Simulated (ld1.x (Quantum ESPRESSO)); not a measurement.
V: excitation energies, all-electron against PAW

vanadium (V), PAW, made with ld1.x (Quantum ESPRESSO) 7.5 (PBE, scalar-relativistic). Core [Ne], reference 3s2 3p6 3d3 4s0 4p0 (charge +2). Waves: 3s (bound): rcut 1.25, rcutus 1.30 bohr; 4s (bound, empty): rcut 1.25, rcutus 1.30 bohr; 3p (bound): rcut 1.65, rcutus 2.10 bohr; 4p (bound, empty): rcut 1.65, rcutus 2.10 bohr; 3d (bound): rcut 1.70, rcutus 2.30 bohr; 3d channel at -0.65 Ry: rcut 1.70, rcutus 2.30 bohr. Local part: all-electron potential smoothed inside 1.00 bohr (lloc = -2). Core correction: Bessel-smoothed model core inside 1.25 bohr. Augmentation charge: PSQ, radius 1.25 bohr.

Energies are relative to the spin-unpolarised reference configuration 3s2 3p6 3d3 4s0 4p0; without spin polarisation the order of configurations can differ from experiment. Not all tests gave a result: test run stopped at test 7 of 7 (negative rho). The frozen-core shift is the all-electron ΔE with the core orbitals held at their reference shape minus the fully relaxed ΔE.

Its overlap operator is not positive definite in a basis up to 400 Ry (lowest eigenvalue d -0.32), so the file is unfit for use: the generalised eigenproblem breaks down once the basis is large enough, and its test numbers describe a broken file.

```json
{"valence configuration": "3s2 3p6 3d3 4s2 4p0", "charge": "0", "ΔE all-electron (eV)": "-22.031", "error AE − PS (meV)": "+4.1", "frozen-core shift (meV)": "-1.3"}
{"valence configuration": "3s2 3p6 3d3 4s1 4p0", "charge": "+1", "ΔE all-electron (eV)": "-14.296", "error AE − PS (meV)": "+2.2", "frozen-core shift (meV)": "-0.8"}
{"valence configuration": "3s2 3p6 3d2 4s0 4p0", "charge": "+3", "ΔE all-electron (eV)": "28.898", "error AE − PS (meV)": "-14", "frozen-core shift (meV)": "-2.4"}
{"valence configuration": "3s1 3p6 3d3 4s2 4p0", "charge": "+1", "ΔE all-electron (eV)": "55.399", "error AE − PS (meV)": "-79", "frozen-core shift (meV)": "+6.6"}
{"valence configuration": "3s2 3p6 3d2 4s2 4p0", "charge": "+1", "ΔE all-electron (eV)": "-11.056", "error AE − PS (meV)": "-21", "frozen-core shift (meV)": "-3.3"}
{"valence configuration": "3s2 3p5 3d3 4s2 4p0", "charge": "+1", "ΔE all-electron (eV)": "28.916", "error AE − PS (meV)": "-64", "frozen-core shift (meV)": "+8.2"}
```

A variational frozen-core shift is positive and of second order in the change. This column holds negative values, so the frozen-core run of ld1.x carries numerical noise or an error of first order here, and the column gives no more than the rough size of the effect.

The ghost test of this file was not conclusive.

Cost: the calculation behind this took 2.4 s (wall time) on one thread (processor not recorded).
